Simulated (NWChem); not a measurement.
```tsv
	SMILES	formula	geometry optimised at
A	[F][Cs]	CsF	PBE0/def2-SVP
B	[OH][Ge]([OH])([F])[F]	GeH2O2F2	PBE0/def2-SVP
C	[GeH2]	GeH2, singlet	PBE0/def2-SVP
D	[OH][Mg][Cl]	MgHOCl	PBE0/def2-SVP
```

### Question
Rank by vertical ionisation energy (ΔSCF), lowest first, as NWChem gives it at PBE0/def2-SVP; def2 core potentials past Kr. Flexible species stand in one conformer each, which need not be the lowest.

### Answer
A (9.11 eV), C (9.41 eV), D (10.59 eV), B (12.53 eV)
